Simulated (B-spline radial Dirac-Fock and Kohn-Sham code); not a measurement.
Scattering functions of Np⁸⁵⁺

System: Np⁸⁵⁺, configuration [He] 2s2 2p4.

The run's input, task.json:

```json
{"items": [{
  "Z": 93,
  "q": 85,
  "cfg": [[1, 0, 2], [2, 0, 2], [2, 1, 4]],
  "A": 237,
  "rrms": 5.7436,
  "do": ["scatter"],
  "s": [0.0, 0.05, 0.1, 0.15, 0.2, 0.25, 0.3, 0.35, 0.4, 0.45, 0.5, 0.6, 0.7, 0.8, 0.9, 1.0, 1.1, 1.2, 1.4, 1.6, 1.8, 2.0, 2.5, 3.0, 3.5, 4.0, 5.0, 6.0],
  "pz": [0, 0.1, 0.2, 0.3, 0.4, 0.5, 0.6, 0.8, 1.0, 1.2, 1.4, 1.6, 1.8, 2.0, 2.5, 3.0, 4.0, 5.0, 7.0, 10.0, 15.0, 20.0, 30.0, 40.0, 60.0, 100.0],
  "hv_scatter": [2000, 10000, 17479.3, 20000, 50000, 200000, 500000, 1000000]
}]}
```

Command: `python xray_run.py task.json out`

Calculated with a radial B-spline solver, using configuration-average Dirac-Fock orbitals. f₀ is the Fourier transform of the spherical electron density, S the Waller-Hartree incoherent function, and s = sin θ/λ. The electron scattering factor follows from the Mott-Bethe formula f_e = 0.023934 Å⁻¹·(Z − f₀)/s².

| s (Å⁻¹) | f₀ | S | f_e (Å) |
| --- | --- | --- | --- |
| 0 | 8.000 | 0.000 | – |
| 0.05 | 8.000 | 0.000 | 813.760 |
| 0.1 | 7.999 | 0.002 | 203.443 |
| 0.15 | 7.997 | 0.004 | 90.421 |
| 0.2 | 7.994 | 0.008 | 50.863 |
| 0.25 | 7.991 | 0.012 | 32.554 |
| 0.3 | 7.987 | 0.017 | 22.608 |
| 0.35 | 7.982 | 0.023 | 16.611 |
| 0.4 | 7.976 | 0.031 | 12.718 |
| 0.45 | 7.970 | 0.039 | 10.050 |
| 0.5 | 7.963 | 0.048 | 8.141 |
| 0.6 | 7.947 | 0.069 | 5.655 |
| 0.7 | 7.928 | 0.093 | 4.155 |
| 0.8 | 7.906 | 0.121 | 3.182 |
| 0.9 | 7.881 | 0.153 | 2.515 |
| 1 | 7.853 | 0.188 | 2.038 |
| 1.1 | 7.823 | 0.227 | 1.685 |
| 1.2 | 7.790 | 0.269 | 1.416 |
| 1.4 | 7.716 | 0.363 | 1.041 |
| 1.6 | 7.632 | 0.469 | 0.798 |
| 1.8 | 7.539 | 0.586 | 0.631 |
| 2 | 7.436 | 0.714 | 0.512 |
| 2.5 | 7.144 | 1.071 | 0.329 |
| 3 | 6.811 | 1.471 | 0.229 |
| 3.5 | 6.446 | 1.896 | 0.169 |
| 4 | 6.062 | 2.332 | 0.130 |
| 5 | 5.274 | 3.183 | 0.084 |
| 6 | 4.518 | 3.949 | 0.059 |

f₀ starts at the number of electrons, 8. The sum of ⟨r²⟩ over the electrons is 0.02019 bohr². For an ion f_e diverges as s goes to zero, because of the net charge.
